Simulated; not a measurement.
`[F][K]` + H₂S → `[SH][K]` + H–F at 298.15 K and 1 bar (ligand exchange at a K–F bond).

Program: an electronic-structure code. Geometries: PBE0-D4/def2-TZVP. ΔE: electronic, gas phase. CCSD(T)/CBS is the MP2 limit (def2-TZVPP, def2-QZVPP) plus CCSD(T) − MP2 in def2-TZVPP, frozen cores. This one scheme is used for every species. For K outer-core shells are correlated without core-valence functions, which leaves a few kJ/mol of doubt a bond. Scalar relativity is left out up to krypton.

```
  species  CCSD(T)/CBS energy (Eh)  H − E (kJ/mol)  S (J/(mol·K))
 `[F][K]`               -699.28088            12.0          226.5
      H₂S               -398.97279            49.9          205.7
`[SH][K]`               -997.85519            31.7          267.7
      H–F               -100.39570            33.5          173.6
```

H − E and S are ideal-gas, rigid-rotor, harmonic terms from PBE0-D4/def2-TZVP. 1 Eh = 2625.50 kJ/mol, R = 8.31446 J/(mol·K).

By hand: ΔE, ΔH, ΔS and ΔG.

ΔE = (-997.85519) + (-100.39570) − (-699.28088) − (-398.97279) = 0.00278 Eh = 7.3 kJ/mol. Δ(H − E) = 31.7 + 33.5 − 12.0 − 49.9 = 3.3, so ΔH = 10.6 kJ/mol. ΔS = 267.7 + 173.6 − 226.5 − 205.7 = 9.1 J/(mol·K). ΔG = 10.6 − 298.15 × (9.1)/1000 = 7.9 kJ/mol.

By hand: the equilibrium constant, and the temperature at which ΔG would vanish if ΔH and ΔS stayed fixed.

log₁₀ K = −ΔG/(RT ln 10) = -1.4. ΔG = 0 at ΔH/ΔS = 1165 K, though so small a ΔS makes that figure unsure.

The number of gas molecules stays the same, so ΔS is small and ΔH decides. A doubt of 5 kJ/mol in ΔE shifts log₁₀ K by 0.9 here. These are equilibria of isolated gas molecules and say nothing of rates. Largest T1 diagnostic: 0.012 (customary marks: 0.02 for closed shells, 0.045 for open ones).

Wall-clock times of runs on species here (2 to 3 atoms): PBE0-D4/def2-TZVPP single point (4 runs), 0.15 to 1.7 s each; CCSD(T)/def2-TZVPP single point (4 runs), 0.25 to 2.3 s each; PBE0-D4/def2-TZVP relaxation (4 runs), 0.6 to 7.5 s each; PBE0-D4/def2-TZVP vibrational analysis (4 runs), 1.2 to 9.5 s each; CCSD(T)/def2-QZVPP single point (4 runs), 0.75 to 13 s each. They ran on 2 threads of AMD EPYC 7R13 (where recorded). Some hosts were shared, so the times are rough. The program was a development build.
